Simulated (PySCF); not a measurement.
IRb, charge +1, doublet, at a GFN2-xTB geometry (such geometries of metal compounds can be far from the true shape) (a state made from the parent by changing its charge; the spin is typed, not shown lowest) (all electrons, no relativity).

The PySCF input:
```python
from pyscf import gto, scf, dft

mol = gto.Mole()
mol.atom = '''
    Rb   -0.000000   -0.000000   -2.216129
    I     0.000000    0.000000    1.547109
'''
mol.basis = 'sto-3g'
mol.charge = 1
mol.spin = 1
mol.verbose = 4
mol.build()

mf = dft.UKS(mol)
mf.xc = 'm062x'
mf.kernel()
```

Problem. What Mulliken (on the basis functions themselves) charges in atom order does M062X/STO-3G (PySCF) give?

Solution. Rb1 0.93, I2 0.07

Problem. Give the number of basis functions at the level M062X/STO-3G.

Solution. 49

These values belong to the state on which the SCF converged, which isn't shown to be the lowest.

Problem. Roughly what does it cost on one core?

Solution. very roughly 11 core-seconds.
